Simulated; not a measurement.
Consider the substitution at a C–B bond: `B[CH2][Zn][CH3]` + HCl → `[CH3][Zn][CH2]Cl` + BH₃.

Program: an electronic-structure code. Geometries: PBE0-D4/def2-TZVP. ΔE: electronic, gas phase. CCSD(T)/CBS adds triple-zeta CCSD(T) − MP2 to the extrapolated MP2 energy (def2 sets, frozen cores). This one scheme is used for every species. Scalar relativity is left out up to krypton. Each species was taken in one conformer, which may not be the lowest.

| species | CCSD(T)/CBS(def2) energy (Eh) |
| --- | --- |
| `B[CH2][Zn][CH3]` | -1883.48365 |
| HCl | -460.38127 |
| `[CH3][Zn][CH2]Cl` | -2317.26295 |
| BH₃ | -26.55200 |

(1) Work out ΔE.

Largest T1 diagnostic among the species: 0.013.

## Answers

(1) ΔE = (-2317.26295) + (-26.55200) − (-1883.48365) − (-460.38127) = 0.04997 Eh = +31.4 kcal/mol.

In def2-TZVPP, CCSD(T) changes the Hartree–Fock value by +6.1 kcal/mol (the triples alone add +0.7 kcal/mol) and MP2 by +6.7 kcal/mol.

Wall-clock times of runs on species here: PBE0-D4/def2-TZVP relaxation (4 runs), 0.65 to 33 s each. They ran on 2 to 4 threads of Arm Neoverse N1 or Intel Xeon Platinum 8488C (where recorded). Some shared hosts; development build.
